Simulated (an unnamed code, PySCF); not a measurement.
Torsion H5–C1–O2–Se3 in CH5NOSe (SMILES CO[Se]N); at each angle all else is relaxed with GFN2-xTB, and the levels are single points there.
Geometry at 60° (charge 0, multiplicity 1):
```xyz
9

C     -1.504    -0.023     0.345
O     -0.836     0.685    -0.667
Se    -0.053     2.300    -0.248
N      1.653     1.828     0.137
H     -2.333     0.550     0.768
H     -0.829    -0.321     1.154
H     -1.900    -0.921    -0.133
H      1.758     1.271     0.978
H      2.132     1.383    -0.638
```

On the grid 0° to 120°, 120° is the highest and 60° the lowest point at MP2/CBS(cc-pVTZ, cc-pVQZ) + ΔCCSD(T)/cc-pVTZ.

Frozen-core correlation. Filled d and f shells under p-block atoms count as core.

The values were computed with the unnamed code with Gaussian orbitals; PySCF for the dispersion terms. Values without a source in brackets are computed.

```tsv
level	energy at 120° less that at 60° (kcal/mol)
PBE-D3(BJ)/def2-TZVPP	0.91
PBE-D4/def2-TZVPP	0.90
BLYP-D3(BJ)/def2-TZVPP	0.98
PBE0-D3(BJ)/def2-TZVPP	0.93
PBE0-D4/def2-TZVPP	0.92
wB97M-V/def2-TZVPP	0.92
SCS-MP2/cc-pVTZ	[?]
SCS-MP2/cc-pVQZ	1.09
CCSD/cc-pVTZ	1.09
```

Q: What belongs in the gaps?

A: 
- SCS-MP2/cc-pVTZ, energy at 120° less that at 60° (kcal/mol): 1.14
